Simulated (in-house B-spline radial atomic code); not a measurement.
The outermost shell (largest non-relativistic mean radius) with and without relativity; Dirac values are averaged over j. Computed with a radial B-spline atomic code at the basis-set limit: non-relativistic Hartree-Fock and Dirac-Hartree-Fock, averages of the configuration (point nuclei without relativity, finite nuclei with it).

```tsv
ion	configuration	outermost shell	radius non-relativistic (bohr)	radius Dirac (bohr)	radius change (%)	level non-relativistic (eV)	level Dirac (eV)	spin-orbit splitting (eV)
Mg5+	[He] 2s2 2p3	2s	0.62852	0.62704	-0.23578	-212.355	-212.85	-
Cl5+	[Ne] 3s2	3s	1.3276	1.3232	-0.32636	-94.867	-95.165	-
Ti5+	[Ne] 3s2 3p5	3p	1.0015	0.99962	-0.18443	-120.457	-120.57	0.8081
Cr5+	[Ar] 3d1	3d	0.94795	0.9506	0.28021	-91.032	-90.655	0.12603
Sb5+	[Kr] 4d10	4d	0.99462	0.99982	0.52242	-101.299	-100.18	1.3705
Lu5+	[Xe] 4f12	?	?	?	?	?	?	?
Cm5+	[Rn] 5f5	?	?	?	?	?	?	?
Db5+	[Rn] 5f14	6p	1.469	1.3531	-7.8949	-90.168	-99.534	26.215
```

Task: Fill in the row of Lu5+.

Result: outermost shell: 5p; radius non-relativistic (bohr): 1.3271; radius Dirac (bohr): 1.2856; radius change (%): -3.1286; level non-relativistic (eV): -97.812; level Dirac (eV): -100.82; spin-orbit splitting (eV): 8.7706.

Task: Fill in the row of Cm5+.

Result: outermost shell: 6p; radius non-relativistic (bohr): 1.6406; radius Dirac (bohr): 1.5531; radius change (%): -5.3357; level non-relativistic (eV): -80.696; level Dirac (eV): -85.469; spin-orbit splitting (eV): 15.107.

Time and hardware: 16 timed runs behind this needed 0.02 to 2.1 s of wall time each (median 0.4 s), on one thread (processor not recorded).
